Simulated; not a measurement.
**Worked example: AlHBr2 + C3H5 → AlHBr + C3H5Br**

Species: AlHBr2 `[Br][AlH][Br]`, singlet; C3H5 `[CH2]C=C`, doublet; AlHBr `[AlH][Br]`, doublet; C3H5Br (allyl bromide) `C=CCBr`, singlet. A radical takes Br: the energy is the difference in strength between the Al–Br bond broken and the C–Br bond made.

Shapes, held fixed at every level: PBE0-D4/def2-TZVP. Flexible molecules stand in one conformer, not always the lowest. Programs: an electronic-structure code. The zero-point and thermal change to 298 K, harmonic and unscaled (PBE0-D4/def2-TZVP), is +5.2 kJ/mol.

At B2PLYP/def2-TZVPP; 1 Eh = 2625.50 kJ/mol:

```
species   energy (Eh)
 AlHBr2  -5390.598758
   C3H5   -117.188320
  AlHBr  -2816.706267
 C3H5Br  -2691.010464
```

Work out ΔH(298 K) of the reaction at this level.


1. Products less reactants: (-2816.706267) + (-2691.010464) − [(-5390.598758) + (-117.188320)] = 0.070347 Eh = +184.7 kJ/mol.
2. With the thermal change: +184.7 + (+5.2) = +189.9 kJ/mol.

Other levels give +163.8 (SPW92/def2-TZVPP) to +246.5 kJ/mol (HF/def2-SVP). No measured value is set beside it here. Spin contamination: C3H5 (⟨S²⟩ up to 0.95). Open shells run unrestricted unless RO is named. Relativity is left out for Br unless named. Correlated rows may include outer-core shells of Br, which these sets cover unevenly.

Time and hardware: 36 timed runs behind this (inputs of 3 to 9 atoms) needed 0.75 to 72 s of wall time each (median 3.8 s), on 2 to 4 threads of Intel Xeon Platinum 8488C (where recorded). Some hosts were shared, and the program was a development build.
